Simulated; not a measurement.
Reactions of C$_{2}$H$_{3}$ClInNO, SMILES `[CH3][In]([Cl])[N]=C=O`.

Calculated with an electronic-structure code (gas phase, PBE0-D4/def2-TZVP geometries, no zero-point term in ΔE). CCSD(T)/CBS adds triple-zeta CCSD(T) − MP2 to the extrapolated MP2 energy (def2 sets, frozen cores). This one scheme is used for every species. No spin–orbit coupling; open shells (•) take unrestricted orbitals. Elements past krypton have def2 core potentials. For Br, In outer-core shells are correlated without core-valence functions, which leaves a few kJ/mol of doubt a bond. Scalar relativity is left out up to krypton. One conformer a species, not always the lowest.

**Question.** Order these by ΔE at CCSD(T)/CBS, lowest first. (An estimate is asked.)
A. `[CH3][In]([Cl])[N]=C=O` → `[CH2]` (triplet) + `O=C=[N][InH][Cl]`
B. `[CH3][In]([Cl])[N]=C=O` + HCl → `[CH3][In]([Cl])[Cl]` + `N=C=O`
C. `[CH3][In]([Cl])[N]=C=O` + `N[SiH](Cl)Cl` → `[CH3][In]([NH2])[Cl]` + `O=C=N[SiH](Cl)Cl`
D. `[CH3][In]([Cl])[N]=C=O` + `ClBBr` → `[CH3][In]([Cl])[Br]` + `O=C=NBCl`
E. `[CH3][In]([Cl])[N]=C=O` + CH₃OH → `C[O][In]([CH3])[Cl]` + `N=C=O`
F. `[CH3][In]([Cl])[N]=C=O` → `[CH3][In][Cl]`• + `[N]=C=O`•
G. `[CH3][In]([Cl])[N]=C=O` + H₂ → `O=C=[N][InH][Cl]` + CH₄
H. `[CH3][In]([Cl])[N]=C=O` + NH₃ → `[CH3][In]([NH2])[Cl]` + `N=C=O`

**Answer.** D (-0.97 eV), B (-0.49 eV), G (-0.30 eV), C (+0.28 eV), E (+0.39 eV), H (+0.60 eV), F (+4.10 eV), A (+4.91 eV).

Largest T1 diagnostic: 0.026, for `[N]=C=O`•, so its coupled-cluster energy is less sure.

Wall-clock times of runs on species here (2 to 11 atoms): PBE0-D4/def2-TZVP relaxation (19 runs), 0.15 s to 2.4 min each; PBE0-D4/def2-TZVP vibrational analysis (18 runs), 0.15 s to 3.6 min each. They ran on 2 to 4 threads of various AMD EPYC, Arm Neoverse and Intel Xeon processors (where recorded). Some hosts were shared with other jobs. The program was a development build.
